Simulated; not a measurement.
Values are calculated unless marked as measured or tabulated.
Species: Mn XVIII. Configuration: [He] 2s1 2p4 3d1 (not the ground configuration). Code: a radial shooting solver on a logarithmic mesh with Libxc functionals. Model: scalar-relativistic Kohn-Sham, PBE, spin-unpolarised, spherical densities, finite nucleus; Fermi nuclear charge, rms radius 3.7057 fm.

Local quantities along the radius. ELF = 1/(1 + alpha^2) is the electron localisation function; alpha = (tau - tau_W)/tau_unif compares the Pauli kinetic energy density with that of the uniform gas. tau is taken from the large components.

| r (bohr) | ELF | alpha |
|---|---|---|
| 0.002015 | 1.000 | 0.01170 |
| 0.002501 | 1.000 | 0.01180 |
| 0.003104 | 1.000 | 0.01205 |
| 0.003852 | 1.000 | 0.01249 |
| 0.004781 | 1.000 | 0.01314 |
| 0.005981 | 1.000 | 0.01413 |
| 0.007423 | 1.000 | 0.01549 |
| 0.009213 | 1.000 | 0.01743 |
| 0.01143 | 1.000 | 0.02023 |
| 0.01419 | 0.999 | 0.02441 |
| 0.01761 | 0.999 | 0.03084 |
| 0.02186 | 0.998 | 0.04126 |
| 0.02713 | 0.997 | 0.05914 |
| 0.03367 | 0.992 | 0.09202 |
| 0.04212 | 0.975 | 0.1606 |
| 0.05228 | 0.916 | 0.3027 |
| 0.06489 | 0.731 | 0.6074 |
| 0.08053 | 0.424 | 1.164 |
| 0.09995 | 0.255 | 1.711 |
| 0.124 | 0.282 | 1.594 |
| 0.154 | 0.463 | 1.076 |
| 0.1911 | 0.644 | 0.7436 |
| 0.2371 | 0.700 | 0.6550 |
| 0.2967 | 0.600 | 0.8167 |
| 0.3682 | 0.315 | 1.474 |
| 0.457 | 0.090 | 3.180 |
| 0.5672 | 0.034 | 5.329 |
| 0.7039 | 0.021 | 6.780 |
| 0.8736 | 0.010 | 9.751 |
| 1.084 | 0.003 | 19.66 |
| 1.346 | 0.000 | 60.41 |
| 1.67 | 0.000 | 309.1 |

On this mesh the ELF has minima near r = 0.11 bohr, which separate the shells, and maxima near 0.24 (0.70).

Self-consistent cycle (total energy in hartree, residual of the potential): 1: -930.336884, 2e+01; 2: -931.927180, 1e+01; 3: -933.277154, 1e-01; 4: -933.278168, 7e-02; 5: -933.278077, 3e-03; 6: -933.278081, 3e-05; 7: -933.278081, 3e-05; 8: -933.278081, 2e-05; 9: -933.278081, 1e-05; 10: -933.278081, 5e-06; 11: -933.278081, 1e-06; 12: -933.278081, 2e-08; 13: -933.278081, 4e-09.

Cost: the run behind this took 0.04 s on one thread of Arm Neoverse V2. The host was shared, so the time is rough.
